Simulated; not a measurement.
Born–Oppenheimer molecular dynamics of Cl$_{2}$GaH$_{3}$ (6 atoms, charge 0, multiplicity 1). It starts at the highest image of a converged band, a first-order saddle point between two minima.

Computed with RKS LDA/def2-SVP.

```json
{
 "ensemble": "NVE (velocity Verlet)",
 "time step": "0.5 fs",
 "steps asked": "200",
 "starting velocities drawn for": "300 K",
 "seed": "6406"
}
```

Frames 2.5 fs apart, positions in Å.

Velocities at 10 fs (Å/ps):

```
Ga -2.00 0.86 0.27
Cl 2.34 -0.29 1.77
H 3.67 8.93 -5.44
Cl 1.43 -0.77 -2.64
H 1.27 -15.34 2.03
H 1.11 -16.08 15.02
```

```xyz
6
Properties=species:S:1:pos:R:3 time_fs=10 energy_less_start_eV=0.060 T=185
Ga -0.041 -0.398 -0.103
Cl -0.106 0.053 2.328
H 1.311 0.137 -0.702
Cl -1.869 0.177 -0.966
H -0.209 -1.900 0.532
H -0.078 -1.201 1.564
6
Properties=species:S:1:pos:R:3 time_fs=12.5 energy_less_start_eV=0.052 T=200
Ga -0.046 -0.396 -0.102
Cl -0.100 0.052 2.333
H 1.311 0.154 -0.708
Cl -1.865 0.176 -0.973
H -0.200 -1.936 0.542
H -0.082 -1.248 1.610
6
Properties=species:S:1:pos:R:3 time_fs=15 energy_less_start_eV=0.055 T=195
Ga -0.050 -0.394 -0.102
Cl -0.094 0.051 2.337
H 1.293 0.158 -0.696
Cl -1.863 0.174 -0.980
H -0.178 -1.956 0.559
H -0.098 -1.292 1.665
6
Properties=species:S:1:pos:R:3 time_fs=17.5 energy_less_start_eV=0.064 T=177
Ga -0.053 -0.392 -0.102
Cl -0.088 0.049 2.340
H 1.267 0.153 -0.672
Cl -1.862 0.173 -0.987
H -0.146 -1.950 0.582
H -0.121 -1.315 1.716
6
Properties=species:S:1:pos:R:3 time_fs=20 energy_less_start_eV=0.065 T=175
Ga -0.056 -0.390 -0.101
Cl -0.082 0.046 2.344
H 1.254 0.149 -0.645
Cl -1.862 0.172 -0.995
H -0.112 -1.923 0.607
H -0.145 -1.305 1.755
6
Properties=species:S:1:pos:R:3 time_fs=22.5 energy_less_start_eV=0.050 T=203
Ga -0.059 -0.390 -0.099
Cl -0.076 0.043 2.347
H 1.269 0.154 -0.624
Cl -1.863 0.171 -1.002
H -0.080 -1.882 0.626
H -0.166 -1.263 1.782
6
Properties=species:S:1:pos:R:3 time_fs=25 energy_less_start_eV=0.063 T=178
Ga -0.061 -0.390 -0.098
Cl -0.070 0.040 2.351
H 1.303 0.168 -0.607
Cl -1.866 0.171 -1.010
H -0.057 -1.843 0.632
H -0.179 -1.207 1.797
6
Properties=species:S:1:pos:R:3 time_fs=27.5 energy_less_start_eV=0.095 T=118
Ga -0.063 -0.390 -0.096
Cl -0.065 0.039 2.356
H 1.332 0.185 -0.587
Cl -1.869 0.171 -1.019
H -0.046 -1.821 0.619
H -0.188 -1.175 1.799
6
Properties=species:S:1:pos:R:3 time_fs=30 energy_less_start_eV=0.068 T=169
Ga -0.064 -0.390 -0.095
Cl -0.060 0.039 2.362
H 1.337 0.200 -0.560
Cl -1.873 0.171 -1.027
H -0.047 -1.828 0.589
H -0.193 -1.187 1.786
6
Properties=species:S:1:pos:R:3 time_fs=32.5 energy_less_start_eV=0.029 T=244
Ga -0.064 -0.390 -0.094
Cl -0.054 0.041 2.370
H 1.316 0.211 -0.526
Cl -1.877 0.171 -1.035
H -0.063 -1.866 0.551
H -0.193 -1.226 1.766
6
Properties=species:S:1:pos:R:3 time_fs=35 energy_less_start_eV=0.035 T=233
Ga -0.063 -0.390 -0.094
Cl -0.050 0.043 2.378
H 1.284 0.223 -0.492
Cl -1.882 0.172 -1.044
H -0.091 -1.919 0.513
H -0.183 -1.254 1.747
6
Properties=species:S:1:pos:R:3 time_fs=37.5 energy_less_start_eV=0.058 T=189
Ga -0.062 -0.391 -0.093
Cl -0.045 0.044 2.385
H 1.265 0.243 -0.466
Cl -1.887 0.172 -1.052
H -0.129 -1.964 0.480
H -0.162 -1.252 1.734
```

Of the whole run (100 fs, mean temperature of the second half 230 K): The conserved energy stayed within 0.061 meV per atom of its start (net change -0.0093 meV per atom), so the integration is sound. A run of 0.1 ps of so small a system gives no equilibrium averages. The orbitals stay closed-shell, which can raise the energy where a bond breaks towards radicals; this wasn't checked here.

Time of the run: 5.1 min on 1 thread of Arm Neoverse V1, with other jobs on the host, peak memory 0.13 GiB.
